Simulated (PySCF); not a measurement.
At (astatine, neutral) across methods

[Xe] 4f14 5d10 6s1 6p6, 2S determinant (an excited configuration). Calculation: PySCF 2.14, in aug-cc-pVTZ-PP with ECP60MDF (6s5p4d2f, 55 functions); scalar relativity through the core potential.

```json
{"method": "LC-wPBE", "E (hartree)": "-262.0107", "mean ε 6s α (eV)": "-26.142", "mean ε 6p α (eV)": "-11.419", "mean ε 6p β (eV)": "-10.131", "Σ⟨r²⟩ (bohr²)": "70.87", "⟨S²⟩": "0.756"}
{"method": "PBE0", "E (hartree)": "-261.9926", "mean ε 6s α (eV)": "-22.728", "mean ε 6p α (eV)": "-8.826", "mean ε 6p β (eV)": "-7.846", "Σ⟨r²⟩ (bohr²)": "71.32", "⟨S²⟩": "0.756"}
{"method": "BP86", "E (hartree)": "-262.1677", "mean ε 6s α (eV)": "-20.656", "mean ε 6p α (eV)": "-7.667", "mean ε 6p β (eV)": "-7.159", "Σ⟨r²⟩ (bohr²)": "71.20", "⟨S²⟩": "0.752"}
{"method": "wB97X", "E (hartree)": "-262.0231", "mean ε 6s α (eV)": "-25.542", "mean ε 6p α (eV)": "-10.996", "mean ε 6p β (eV)": "-9.788", "Σ⟨r²⟩ (bohr²)": "71.51", "⟨S²⟩": "0.755"}
{"method": "B3LYP", "E (hartree)": "-262.0799", "mean ε 6s α (eV)": "-22.253", "mean ε 6p α (eV)": "-8.516", "mean ε 6p β (eV)": "-7.689", "Σ⟨r²⟩ (bohr²)": "71.61", "⟨S²⟩": "0.754"}
{"method": "PBE", "E (hartree)": "-262.0230", "mean ε 6s α (eV)": "-20.539", "mean ε 6p α (eV)": "-7.566", "mean ε 6p β (eV)": "-7.028", "Σ⟨r²⟩ (bohr²)": "71.37", "⟨S²⟩": "0.752"}
{"method": "UHF", "E (hartree)": "-260.81943", "mean ε 6s α (eV)": "-28.437", "mean ε 6p α (eV)": "-11.868", "mean ε 6p β (eV)": "-9.195", "Σ⟨r²⟩ (bohr²)": "72.99", "⟨S²⟩": "0.787"}
{"method": "LDA", "E (hartree)": "-261.6853", "mean ε 6s α (eV)": "-20.794", "mean ε 6p α (eV)": "-7.692", "mean ε 6p β (eV)": "-7.222", "Σ⟨r²⟩ (bohr²)": "71.24", "⟨S²⟩": "0.751"}
```

**Question.** Estimate the same row for r2SCAN.

**Answer.** E (hartree) = -262.1074; mean ε 6s α (eV) = -21.423; mean ε 6p α (eV) = -7.996; mean ε 6p β (eV) = -7.188; Σ⟨r²⟩ (bohr²) = 71.16; ⟨S²⟩ = 0.758.

Energies and moments cover only the electrons outside the core potential. Spin-orbit coupling, which splits the p, d and f shells strongly at this Z, is absent.
